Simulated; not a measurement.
Reactions of C2H7AsSi, SMILES `[SiH3]C1C[AsH]1`.

Calculated with an electronic-structure code (gas phase, PBE0-D4/def2-TZVP geometries, no zero-point term in ΔE). CCSD(T)/CBS is the MP2 limit (def2-TZVPP, def2-QZVPP) plus CCSD(T) − MP2 in def2-TZVPP, frozen cores. This one scheme is used for every species. Functionals use def2-TZVPP. Elements past krypton have def2 core potentials. For As, Ge, Mg, Sb, Y outer-core shells are correlated without core-valence functions, which leaves a few kJ/mol of doubt a bond. Scalar relativity is left out up to krypton. Each species was taken in one conformer, which may not be the lowest.

| reaction | PBE0-D4 (kcal/mol) | ωB97X-V (kcal/mol) | CCSD(T)/CBS(def2) (kcal/mol) |
| --- | --- | --- | --- |
| `[SiH3]C1C[AsH]1` + `C[O][Zn][OH]` → `C[O][Zn][O][SiH3]` + `C1C[AsH]1` | -22.0 | -24.3 | -23.5 |
| `[SiH3]C1C[AsH]1` + `[OH][Mg][O][SiH3]` → `[SiH3][O][Mg][O][SiH3]` + `C1C[AsH]1` | -25.3 | -27.1 | -27.7 |
| `[SiH3]C1C[AsH]1` + `[NH2][SbH2]` → `[SiH3][NH][SbH2]` + `C1C[AsH]1` | -10.9 | -12.1 | -11.8 |
| `[SiH3]C1C[AsH]1` + `C[NH][GeH3]` → `C[N]([SiH3])[GeH3]` + `C1C[AsH]1` | -10.5 | -11.6 | -11.3 |
| `[SiH3]C1C[AsH]1` + `C[N](C)[Y]([OH])[OH]` → `C[N](C)[Y]([OH])[O][SiH3]` + `C1C[AsH]1` | -24.0 | -25.6 | -25.3 |
| `[SiH3]C1C[AsH]1` + `COB(O)S` → `COB(S)O[SiH3]` + `C1C[AsH]1` | -17.2 | -19.1 | -18.5 |

Largest T1 diagnostic: 0.017, for `C[O][Zn][OH]`.

Wall times of runs on species here: PBE0-D4/def2-TZVP vibrational analysis (10 runs), 32 s to 9.5 min each. They ran on 2 to 4 threads of various AMD EPYC, Arm Neoverse and Intel Xeon processors (where recorded), plus one NVIDIA H100 GPU for 2 of the runs. Some shared hosts and GPUs; development build.
